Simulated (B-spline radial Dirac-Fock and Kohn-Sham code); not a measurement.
## Radiative decay of the L1 hole in Bk

System: the Bk atom in the configuration [Rn] 5f9 7s2.

Input file task.json (cfg lists n, l and occupation; rrms is the nuclear radius in fm):

```json
{"items": [{
  "Z": 97,
  "q": 0,
  "cfg": [[1, 0, 2], [2, 0, 2], [2, 1, 6], [3, 0, 2], [3, 1, 6], [3, 2, 10], [4, 0, 2], [4, 1, 6], [4, 2, 10], [4, 3, 14], [5, 0, 2], [5, 1, 6], [5, 2, 10], [5, 3, 9], [6, 0, 2], [6, 1, 6], [7, 0, 2]],
  "A": 247,
  "rrms": 5.8153,
  "do": ["binding", "quiet", "decay"],
  "holes": ["K", "L1", "L2", "L3", "M1", "M2", "M3", "M4", "M5", "N1", "N2", "N3", "N4", "N5", "N6", "N7"]
}]}
```

Run with: `python xray_run.py task.json out`

Model: independent-particle radiative and Coulomb Auger rates from relativistic LDA hole-state orbitals, with Dirac-Fock energies. Program: an atomic code on a B-spline grid.

```
 line  multipole  energy (eV)  width (meV)  share (%)  tabulated share (%)
L1-L3         E1       5832.0          238       7.38                 7.41
  Lβ4         E1      19118.9         1150       35.8                 35.8
  Lβ3         E1      20281.5          872       27.0                 26.9
L1-M4         E2      20911.3         59.8       1.85                 1.86
L1-M5         E2      21137.0         88.7       2.75                 2.76
  Lγ2         E1      23698.2          316       9.80                 9.87
  Lγ3         E1      24012.0          282       8.75                 8.73
L1-N4         E2      24307.0         10.5      0.324                0.332
L1-N5         E2      24363.6         16.9      0.523                0.534
L1-O2         E1      24938.5         81.8       2.54                 2.53
  Lγ4         E1      25016.0         74.4       2.31                 2.28
L1-O4         E2      25131.2         2.05     0.0636                    –
L1-O5         E2      25142.8         3.35      0.104                    –
L1-P2         E1      25232.9         14.0      0.434                    –
L1-P3         E1      25245.5         11.3      0.351                    –
```

The listed lines hold 100.0 % of the radiative rate. The radiative width is 3.23 eV in the length form and 3.25 eV in the velocity form; the two differ because the transition energies are not eigenvalue differences of the potential that gave the orbitals. Tabulated shares: Scofield radiative rates as tabulated in xraylib 4.2.

Values without a named source are computed, but for edge energies of neutral atoms, which are taken from tables.
